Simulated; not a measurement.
Problem. All-electron atom: Ra4+ in [Xe] 4f14 5d10 6s1.5 6p4 7p0.5 (fractional occupations, a model configuration). Method: Dirac Kohn-Sham, LDA (Slater exchange, Perdew-Wang correlation), spin-unpolarised, spherical densities, point nucleus; open shells fill j = l - 1/2 first; computed with a radial shooting solver on a logarithmic mesh with Libxc functionals. Some entries of the table are withheld. Estimate them.

orbital  occ.  eigenvalue (eV)  <r> (bohr)
1s1/2       2        -103986.2     0.01456
2s1/2       2        -19125.00     0.06045
2p1/2       2        -18417.62     0.04922
2p3/2       4        -15344.11     0.05891
3s1/2       2        -4773.344      0.1573
3p1/2       2        -4452.330      0.1481
3p3/2       4        -3752.789      0.1656
3d3/2       4        -3235.658      0.1432
3d5/2       6        -3090.556      0.1484
4s1/2       2        -1200.737      0.3438
4p1/2       2        -1058.345      0.3430
4p3/2       4        -879.9704      0.3789
4d3/2       4        -650.6377      0.3780
4d5/2       6        -617.5114      0.3890
4f5/2       6              (1)      0.3850
4f7/2       8              (2)      0.3906
5s1/2       2              (3)      0.7312
5p1/2       2              (4)      0.7666
5p3/2       4              (5)      0.8479
5d3/2       4        -112.2503      0.9731
5d5/2       6        -106.5977       1.003
6s1/2     1.5         -72.5051       1.612
6p1/2       2         -57.3057       1.787
6p3/2       2         -50.3015       1.972
7p1/2     0.5         -24.1622       3.685
7p3/2       0         -22.2789       3.964

Solution. 
(1) 4f5/2 eigenvalue (eV): -316.9823
(2) 4f7/2 eigenvalue (eV): -308.7429
(3) 5s1/2 eigenvalue (eV): -281.9666
(4) 5p1/2 eigenvalue (eV): -228.8607
(5) 5p3/2 eigenvalue (eV): -189.3305

Timing: the run behind this took 0.26 s of wall time on one thread (processor not recorded).
